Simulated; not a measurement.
Task: Charge is removed step by step from the 5d down level of Fr+, starting from [Xe] 4f14 5d(up 5, down 5) 6s2 6p6. Method: scalar-relativistic Kohn-Sham, r2SCAN, spin-polarised, spherical densities, finite nucleus; meta-GGA in the generalised Kohn-Sham scheme; Fermi nuclear charge, rms radius 5.6951 fm; computed with a radial shooting solver on a logarithmic mesh with Libxc functionals. At the starting occupation the eigenvalue is -64.152 eV. Estimate the energy to remove one whole electron from this level, the eigenvalue at the end, and how far E(n) bends from a straight line.

Result: Delta-SCF 71.689 eV; final eigenvalue -79.501 eV; the deviation from the straight line is -1.918 eV at 0.5 electron removed, the largest on the grid computed. Slater's transition state (half an electron removed) gives 71.688 eV. Integrating minus the eigenvalue over the occupation (Janak's theorem) gives 71.734 eV. In this scalar-relativistic scheme the density is built from large components alone, so the theorem holds only approximately. The mean slope of the eigenvalue, de/dn, is 15.3 eV per electron.

Timing: 9 timed runs behind this took 0.34 to 0.36 s of wall time each (median 0.34 s), on one thread (processor not recorded).
